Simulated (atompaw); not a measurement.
# Logarithmic derivatives: protactinium, PAW (atompaw)

protactinium (Pa), PAW, made with atompaw 4.2.0.5 (PBEsol, scalar-relativistic). Core [Xe] 4f14 5d10, reference 5f2 6s2 6p6 6d1 7s2 7p0. Waves: 6s (bound); 7s (bound); 6p (bound); 7p (bound, empty); 6d (bound); 6d channel at 0.75 Ry; 5f (bound); 5f channel at 2.4 Ry. Local part: ultrasoft scheme with l = 4 at 1 Ry, radius 2.50 bohr. Core correction: smooth core density matched at 2.65 bohr. Augmentation charge: sinc compensation charge, radius 2.55 bohr; PAW radius 3.00 bohr; waves and projectors: bloechl.

The phase is arctan(r·u′/u) with u = r·R(r), unwrapped; energies in Ry, scanned from -5 to 5 Ry. A pole is an energy at which the radial function vanishes at the test radius. The pseudo phase is shifted by a multiple of π to meet the all-electron one at the reference energy, and phase errors are pseudo minus all-electron; the curves can meet again beyond the range given. Levels narrower than the energy grid can be missing from the lists of poles.

```
channel  radius (bohr)  reference energy (Ry)  poles, all-electron      poles, pseudo  unbroken range about the reference energy with phases within 0.05 rad  phase error 1 Ry above the reference energy (rad)
      s           3.01                  -0.31          -3.29, 2.64  -3.29, 2.05, 4.42                                                              below 1.9                                             -0.019
      p           3.01                  -0.08          -1.37, 4.43        -1.37, 3.85                                                              below 4.1                                             -0.006
      d           3.01                  -0.18                 0.94         0.94, 1.18                                                              below 1.1                                             -0.000
      f           3.01                  -0.17          -0.03, 4.03        -0.03, 4.12                                                        the whole range                                             +0.005
```

Phases in the p channel:

```csv
E (Ry),all-electron,pseudo
-5.00,1.405,1.405
-4.76,1.399,1.399
-4.52,1.393,1.393
-4.28,1.386,1.385
-4.04,1.377,1.377
-3.80,1.368,1.368
-3.56,1.356,1.356
-3.32,1.342,1.342
-3.08,1.324,1.324
-2.84,1.299,1.299
-2.60,1.262,1.261
-2.36,1.196,1.196
-2.12,1.042,1.042
-1.88,0.281,0.280
-1.64,-1.276,-1.276
-1.40,-1.556,-1.556
-1.16,-1.654,-1.654
-0.92,-1.710,-1.710
-0.68,-1.754,-1.754
-0.44,-1.794,-1.794
-0.20,-1.837,-1.837
0.04,-1.887,-1.887
0.28,-1.952,-1.952
0.52,-2.043,-2.043
0.76,-2.184,-2.187
1.00,-2.430,-2.440
1.24,-2.875,-2.905
1.48,-3.491,-3.539
1.72,-3.959,-4.002
1.96,-4.218,-4.252
2.20,-4.366,-4.395
2.44,-4.458,-4.485
2.68,-4.521,-4.547
2.92,-4.567,-4.594
3.16,-4.602,-4.631
3.40,-4.630,-4.662
3.64,-4.654,-4.690
3.88,-4.674,-4.716
4.12,-4.692,-4.742
4.36,-4.708,-4.771
4.60,-4.723,-4.806
4.84,-4.737,-4.853
```

Run time: the atompaw run behind this took 19 s of wall time on one thread (processor not recorded).
